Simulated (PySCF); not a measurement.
**Calculated NMR data**

Fast rotation and ring inversion assumed for equivalent nuclei, single conformer, relativity neglected, gas phase. Structure optimised with GFN2-xTB; PBE0/pcSseg-1 with gauge-including orbitals; PySCF 2.14.

Referencing at the same level of theory: $^{1}$H (31.72 ppm), $^{13}$C (186.93 ppm) vs TMS. Splittings of carbon signals by F and P are missing where no couplings were computed. Where no couplings were computed, multiplicities follow the n + 1 count of equivalent neighbours, and m marks all less simple cases (inequivalent or close neighbours, rings, F or P nearby). Shifts are as computed. Against solution values, carbons near 30 ppm lie about +3 ppm off and those near 130 ppm about +5 ppm. Of 1211 compounds with measured shifts, 218 miss one by over three times the rms of a fit or turn the order of signals round; such compounds aren't used in these exercises.

**1.** SMILES C(#C)[P@@](=C)(C)C(C)C, C7H13P. $^{1}$H NMR (500 MHz, computed): δ 2.22 (m, 1H), 1.71 (m, 3H), 1.27 (m, 3H), 1.24 (m, 3H), 1.09 (m, 1H), 0.09 (m, 2H). $^{13}$C{$^{1}$H} NMR (computed): δ 98.3 (CH), 83.6 (C), 44.5 (CH), 20.8 (CH3), 18.2 (CH3), 16.4 (CH3), 0.2 (CH2).

**2.** `FC(C(C(=C)OC)(F)F)(F)F`, C5H5F5O. $^{1}$H NMR (500 MHz, computed): δ 5.21 (m, 1H), 4.50 (m, 1H), 3.87 (s, 3H). $^{13}$C{$^{1}$H} NMR (computed): δ 163.3 (C), 128.7 (C), 117.5 (C), 91.1 (CH2), 56.9 (CH3).

Cost: of two timed runs behind this (PBE0/pcSseg-1 NMR shielding; inputs of 16 to 21 atoms), the shorter needed 45 s of wall time and the longer 1.7 min, on one thread of Intel Xeon at 2.5 GHz (where recorded). Some hosts were shared, so the times are rough.
